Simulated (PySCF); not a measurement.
Lowest triplet excitation (TDA) (eV) of eight compounds of closed-shell metals: TDA-PBE beside TDA-M06-2X, computed with PySCF for isolated molecules in the bases named; differences from unrounded values. The eight are the first of their class met in an unordered collection, after screening for sound electronic states; none was chosen by its value. Each molecule has one DFT geometry for both levels.

```
molecule                                                                                                                                                basis  TDA-M06-2X
--------------------------------------------------------------------------------------------------------------------------------------------------  ---------  ----------
BrFGaH₂N, SMILES [NH2][Ga]([F])[Br]                                                                                                                 def2-SVPD        5.33
Al(CF3)(Cl)2 (CAlCl₂F₃), SMILES F[C](F)(F)[Al]([Cl])[Cl]                                                                                            def2-SVPD        5.80
Ga(F)(OH)2(SH2) (FGaH₄O₂S), SMILES S.[OH][Ga]([OH])[F] (of its parts, which are bonded in the computed structure), neutral, multiplicity 1          def2-SVPD        6.46
Al(F)(Me)2(SH2) (C₂H₈AlFS), SMILES S.[CH3][Al]([CH3])[F] (of its parts, which are bonded in the computed structure), neutral, multiplicity 1        def2-SVPD        6.22
Al(Me)(NHMe)(OH) (C2H8AlNO), SMILES C[NH][Al]([CH3])[OH]                                                                                            def2-SVPD        5.34
Al2(mu-F)2(F)4 (Al2F6), SMILES [F][Al]([F])[F].[F][Al]([F])[F] (of the two monomers; the molecule is their bridged dimer), neutral, multiplicity 1  def2-SVPD        9.64
Ga(Me)(PH2)2 (CH₇GaP₂), SMILES [PH2][Ga]([PH2])[CH3]                                                                                                def2-SVPD        3.88
Al(F)2(OH)(AsH3) (AlAsF2H4O), SMILES [AsH3].[F][Al]([OH])[F] (of its parts, which are bonded in the computed structure), neutral, multiplicity 1    def2-SVPD        6.83
```

Question: Estimate the TDA-PBE values and say how TDA-PBE differs from TDA-M06-2X over the set. (An estimate is asked for; the answer gives what the named calculation found.)

Answer: 
```json
[
 {"molecule": "BrFGaH₂N, SMILES [NH2][Ga]([F])[Br]", "TDA-PBE": "4.19", "difference": "-1.14"},
 {"molecule": "Al(CF3)(Cl)2 (CAlCl₂F₃), SMILES F[C](F)(F)[Al]([Cl])[Cl]", "TDA-PBE": "5.06", "difference": "-0.75"},
 {"molecule": "Ga(F)(OH)2(SH2) (FGaH₄O₂S), SMILES S.[OH][Ga]([OH])[F] (of its parts, which are bonded in the computed structure), neutral, multiplicity 1", "TDA-PBE": "5.22", "difference": "-1.24"},
 {"molecule": "Al(F)(Me)2(SH2) (C₂H₈AlFS), SMILES S.[CH3][Al]([CH3])[F] (of its parts, which are bonded in the computed structure), neutral, multiplicity 1", "TDA-PBE": "4.72", "difference": "-1.50"},
 {"molecule": "Al(Me)(NHMe)(OH) (C2H8AlNO), SMILES C[NH][Al]([CH3])[OH]", "TDA-PBE": "4.25", "difference": "-1.09"},
 {"molecule": "Al2(mu-F)2(F)4 (Al2F6), SMILES [F][Al]([F])[F].[F][Al]([F])[F] (of the two monomers; the molecule is their bridged dimer), neutral, multiplicity 1", "TDA-PBE": "7.53", "difference": "-2.11"},
 {"molecule": "Ga(Me)(PH2)2 (CH₇GaP₂), SMILES [PH2][Ga]([PH2])[CH3]", "TDA-PBE": "3.52", "difference": "-0.37"},
 {"molecule": "Al(F)2(OH)(AsH3) (AlAsF2H4O), SMILES [AsH3].[F][Al]([OH])[F] (of its parts, which are bonded in the computed structure), neutral, multiplicity 1", "TDA-PBE": "5.77", "difference": "-1.06"}
]
```
TDA-PBE lies below TDA-M06-2X in 8 and above it in 0 of the eight; the mean signed difference is -1.16 and the largest -2.11 eV.
